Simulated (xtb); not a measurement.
C7H8CuN, charge +1, doublet, at the geometry of the source list (GFN-xTB shapes and energies of metal compounds can be far from the true ones) (the multiplicity is a formal guess); GFN1-xTB with GBSA(methanol) (xtb).

Here is a job for xtb.
```
$ xtb mol.xyz --gfn 1 --chrg 1 --uhf 1 --gbsa methanol --json

# file mol.xyz
17

Cu    -0.15700000    -0.05940000    -0.22970000
C     -2.08770000    -0.64720000    -0.99490000
C     -1.12710000    -1.60180000    -1.39060000
C     -0.17370000    -0.95050000    -2.20060000
C     -0.54490000     0.40630000    -2.30600000
C     -1.72780000     0.59380000    -1.56120000
H     -2.98270000    -0.84810000    -0.42900000
H     -1.16110000    -2.65790000    -1.17820000
H      0.64870000    -1.42200000    -2.71350000
H     -0.05480000     1.14980000    -2.91310000
H     -2.29980000     1.50530000    -1.50130000
C      2.20380000     0.85620000     3.28850000
N      1.44550000     0.56290000     2.16050000
C      0.81160000     0.31330000     1.21620000
H      2.13080000     1.92260000     3.50960000
H      3.24720000     0.59390000     3.10520000
H      1.82920000     0.28290000     4.13840000
```

What the program printed (banner, timings and long lists left out):

```
   ID    Z sym.   atoms
    1   29 Cu     1
    2    6 C      2-6, 12, 14
    3    1 H      7-11, 15-17
    4    7 N      13

           -------------------------------------------------
          |                Calculation Setup                |
           -------------------------------------------------

molecular fragmentation (1/2 indicates fragments):
11111111111222222
# atoms in fragment 1/2:    11     6
 fragment masses (1/2) :      128.64       41.05
CMA distance (Bohr)    :   7.657
constraining FC (au)   :  0.0500

           -------------------------------------------------
          |                 G F N 1 - x T B                 |
           -------------------------------------------------

      * Solvation model:               GBSA
        Solvent                        methanol
        Parameter file                 internal GFN1-xTB/GBSA
        Dielectric constant                3.3600E+01
        Reference state                gsolv [1 M gas/solution]
        Free energy shift                  2.3782E-03 Eh       1.4924E+00 kcal/mol
        Temperature                        2.9815E+02 K
        Density                            7.9200E-01 kg/L
        Solvent mass                       3.2040E+01 g/mol
        Interaction kernel             Still
        Born radius scaling (c1)           1.6509E+00
        Born radii integrator          GBOBC
        Born offset                        7.8003E-02 a0       1.4740E-01 AA
        H-bond correction              true
        Ion screening                  false
        Surface tension                    1.0000E-05 Eh       1.5569E+01 dyn/cm
        Grid points                               230 per atom

          ...................................................
          :                      SETUP                      :
          :.................................................:
          :  # basis functions                  58          :
          :  # atomic orbitals                  57          :
          :  # shells                           35          :
          :  # electrons                        51          :
          :  # halogen bonds                     0          :
          :  max. iterations                   250          :
          :  Hamiltonian                  GFN1-xTB          :
          :  restarted?                      false          :
          :  GBSA solvation                   true          :
          :  PC potential                    false          :
          :  electronic temp.          300.0000000     K    :
          :  accuracy                    1.0000000          :
          :  -> integral cutoff          0.2500000E+02      :
          :  -> integral neglect         0.1000000E-07      :
          :  -> SCF convergence          0.1000000E-05 Eh   :
          :  -> wf. convergence          0.2000000E-04 e    :
          :  Broyden damping             0.4000000          :
          :  net charge                          1          :
          :  unpaired electrons                  1          :
          ...................................................

 iter      E             dE          RMSdq      gap      omega  full diag
   1    -26.6853409 -0.266853E+02  0.964E+00    4.45       0.0  T
   2    -26.7102934 -0.249525E-01  0.571E+00    3.63       1.0  T
   3    -26.7091398  0.115365E-02  0.725E-01    3.44       1.0  T
   4    -26.7126462 -0.350639E-02  0.191E-01    3.50       1.0  T
   5    -26.7129211 -0.274985E-03  0.465E-02    3.52       1.0  T
   6    -26.7129434 -0.222366E-04  0.525E-03    3.53       4.6  T
   7    -26.7129437 -0.291530E-06  0.536E-04    3.53      45.3  T
   8    -26.7129437 -0.288448E-08  0.218E-04    3.53     111.3  T
   9    -26.7129437 -0.192731E-09  0.643E-05    3.53     377.1  T
  10    -26.7129437 -0.932232E-11  0.217E-05    3.53    1117.0  T

   *** convergence criteria satisfied after 10 iterations ***

         :::::::::::::::::::::::::::::::::::::::::::::::::::::
[...]
         :: total energy             -26.314264375087 Eh    ::
[...]
        31                         -0.1727038              -4.6995
        32                         -0.1232947              -3.3550
        33                         -0.1232473              -3.3537
        34                         -0.1164037              -3.1675
        35                         -0.0993089              -2.7023
        36                         -0.0993007              -2.7021
        37                         -0.0981042              -2.6696
       ...                                ...                  ...
        57                          1.3625167              37.0760
      -------------------------------------------------------------
                  HL-Gap            0.1296191 Eh            3.5271 eV
             Fermi-level           -0.3985617 Eh          -10.8454 eV

  Mulliken/CM5 charges         n(s)   n(p)   n(d)
     1Cu    0.40389  0.62227   0.503  0.748  9.345
     2C    -0.03889 -0.12230   1.074  2.965  0.000
     3C    -0.03908 -0.12234   1.074  2.965  0.000
     4C    -0.03866 -0.12174   1.074  2.965  0.000
     5C    -0.03863 -0.12173   1.074  2.965  0.000
     6C    -0.03908 -0.12236   1.074  2.965  0.000
     7H     0.08020  0.13583   0.920  0.000  0.000
     8H     0.08014  0.13577   0.920  0.000  0.000
     9H     0.08008  0.13570   0.920  0.000  0.000
    10H     0.08009  0.13573   0.920  0.000  0.000
    11H     0.08013  0.13576   0.920  0.000  0.000
    12C     0.05842 -0.01849   0.983  2.959  0.000
    13N    -0.06894 -0.30298   1.454  3.615  0.000
    14C     0.09079  0.13383   1.251  2.659  0.000
    15H     0.10314  0.16564   0.897  0.000  0.000
    16H     0.10321  0.16571   0.897  0.000  0.000
    17H     0.10320  0.16571   0.897  0.000  0.000

Wiberg/Mayer (AO) data.
largest (>0.10) Wiberg bond orders for each atom

 ---------------------------------------------------------------------------
     #   Z sym  total        # sym  WBO       # sym  WBO       # sym  WBO
 ---------------------------------------------------------------------------
     1  29 Cu   2.388 --    14 C    0.929     2 C    0.264     6 C    0.262
                             3 C    0.262     5 C    0.262     4 C    0.262
     2   6 C    3.882 --     6 C    1.287     3 C    1.287     7 H    0.961
                             1 Cu   0.264
     3   6 C    3.882 --     4 C    1.289     2 C    1.287     8 H    0.961
                             1 Cu   0.262
     4   6 C    3.882 --     3 C    1.289     5 C    1.287     9 H    0.961
                             1 Cu   0.262
     5   6 C    3.882 --     6 C    1.289     4 C    1.287    10 H    0.961
                             1 Cu   0.262
     6   6 C    3.882 --     5 C    1.289     2 C    1.287    11 H    0.961
                             1 Cu   0.262
     7   1 H    0.991 --     2 C    0.961
     8   1 H    0.991 --     3 C    0.961
     9   1 H    0.991 --     4 C    0.961
    10   1 H    0.991 --     5 C    0.961
    11   1 H    0.991 --     6 C    0.961
    12   6 C    3.899 --    13 N    0.966    15 H    0.953    16 H    0.953
                            17 H    0.953
    13   7 N    3.598 --    14 C    2.511    12 C    0.966
    14   6 C    3.625 --    13 N    2.511     1 Cu   0.929
    15   1 H    0.988 --    12 C    0.953
    16   1 H    0.988 --    12 C    0.953
    17   1 H    0.988 --    12 C    0.953
 ---------------------------------------------------------------------------

Topologies differ in total number of bonds
Writing topology from bond orders to xtbtopo.mol

 dipole moment from electron density (au)
     X       Y       Z
   0.9073   0.3558   1.3542  total (Debye):    4.241

           -------------------------------------------------
          | TOTAL ENERGY              -26.314264375087 Eh   |
          | GRADIENT NORM               0.062862476898 Eh/α |
          | HOMO-LUMO GAP               3.527115461332 eV   |
           -------------------------------------------------

normal termination of xtb
```
